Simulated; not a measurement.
Species: Rf+. Configuration: [Rn] 5f14 6d1 7s2.

Method: Dirac Kohn-Sham, PBE, spin-unpolarised, spherical densities, point nucleus; open shells fill j = l - 1/2 first; computed with a radial shooting solver on a logarithmic mesh with Libxc functionals.

Energy parts (Ry):
part                        energy
total                  -77557.5325
kinetic                104085.6874
electron-nucleus      -208682.0961
Hartree                 28252.1893
exchange-correlation    -1213.3131

Orbitals (lengths in bohr, moments of r in powers of bohr; <r^-3> diverges for s and p1/2):
orbital	occ.	eigenvalue (Ry)	<r^-3>
1s1/2	2	-11597.58	-
2s1/2	2	-2275.659	-
2p1/2	2	-2200.433	-
2p3/2	4	-1670.469	55700
3s1/2	2	-596.3104	-
3p1/2	2	-562.5924	-
3p3/2	4	-436.5904	14600
3d3/2	4	-386.8385	2630
3d5/2	6	-363.5127	1863
4s1/2	2	-162.8942	-
4p1/2	2	-147.2699	-
4p3/2	4	-112.4658	4121
4d3/2	4	-88.83440	715.3
4d5/2	6	-82.83369	490.4
4f5/2	6	-51.70387	129.6
4f7/2	8	-49.99894	119.0
5s1/2	2	-39.01442	-
5p1/2	2	-32.45102	-
5p3/2	4	-23.12862	1095
5d3/2	4	-13.78419	165.6
5d5/2	6	-12.42780	111.0
6s1/2	2	-6.25973	-
6p1/2	2	-4.23096	-
6p3/2	4	-2.71955	162.2
5f5/2	6	-1.97365	17.51
5f7/2	8	-1.75445	15.56
7s1/2	2	-0.91184	-
6d3/2	1	-0.72779	10.42
6d5/2	0	-0.64739	6.313

The highest occupied level is 6d3/2 at -9.902 eV. The density falls to 0.001 e/bohr^3 at r = 4.55 bohr. Summed over all electrons, <r^2> = 71.25 bohr^2, which gives a Langevin (diamagnetic) susceptibility term of -56.4 x 10^-6 cm^3/mol.

Timing: the calculation behind this took 0.32 s (wall time) on one thread (processor not recorded).
